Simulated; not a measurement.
Species: U79+. Configuration: [Ne] 3s2 4f1 (not the ground configuration).

All-electron calculation, non-relativistic Kohn-Sham, PBE, spin-unpolarised, spherical densities, point nucleus; relativity is left out, which matters for an element this heavy. Program: a radial shooting solver on a logarithmic mesh with Libxc functionals.

Energy parts (Ry):
total: -34238.0304
kinetic: 34236.9393
electron-nucleus: -70452.0127
Hartree: 2311.8253
exchange-correlation: -334.7823

Orbitals (lengths in bohr, moments of r in powers of bohr; r(max) is where P^2 peaks):
orbital,occ.,eigenvalue (Ry),<r^2>,r(max)
1s,2,-7937.996,0.0003604,0.01091
2s,2,-1803.184,0.005373,0.05861
2p,6,-1769.484,0.003932,0.04531
3s,2,-762.6811,0.02811,0.1510
4f,1,-400.0127,0.05481,0.1968

The highest occupied level is 4f at -5442.5 eV. Virial ratio -V/T = 2.00003. The density falls to 0.001 e/bohr^3 at r = 0.59 bohr. Summed over all electrons, <r^2> = 0.1461 bohr^2, which gives a Langevin (diamagnetic) susceptibility term of -0.116 x 10^-6 cm^3/mol.

Run time: the calculation behind this took 0.03 s of wall time on one thread (processor not recorded).
